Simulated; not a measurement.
The astatine ion At4+, configuration [Hg] 6p1. Method: non-relativistic Kohn-Sham, r2SCAN, spin-polarised, spherical densities, point nucleus; open shells are filled with parallel spins first (spin-orbit coupling, left out, can overturn this in heavy ions); meta-GGA in the generalised Kohn-Sham scheme; relativity is left out, which matters for an element this heavy; computed with a radial shooting solver on a logarithmic mesh with Libxc functionals.

Unscreened Slater integrals over Kohn-Sham orbitals (cm^-1). They are taken over the spin-up orbitals.

F0(6p,6p): 88353
F2(6p,6p): 49150
F0(6p,6s): 92580
G1(6p,6s): 63878
F0(6p,5d): 107210
F2(6p,5d): 35189
G1(6p,5d): 10819
G3(6p,5d): 10303
F0(6p,5p): 109430
F2(6p,5p): 30230
G0(6p,5p): 5363.2
G2(6p,5p): 7405.8
F0(6s,6s): 97797
F0(6s,5d): 116870
G2(6s,5d): 15612
F0(6s,5p): 119660
G1(6s,5p): 8689.6
F0(5d,5d): 180350
F2(5d,5d): 95618
F4(5d,5d): 64622
F0(5d,5p): 193770
F2(5d,5p): 101900
G1(5d,5p): 128310
G3(5d,5p): 80586
F0(5p,5p): 211220
F2(5p,5p): 114580

Derived for the open shells (J is the average intra-shell exchange parameter used in DFT+U). 6p: J = F2/5 = 9830 cm^-1.

Time and hardware: the calculation behind this took 0.33 s of wall time on one thread (processor not recorded).
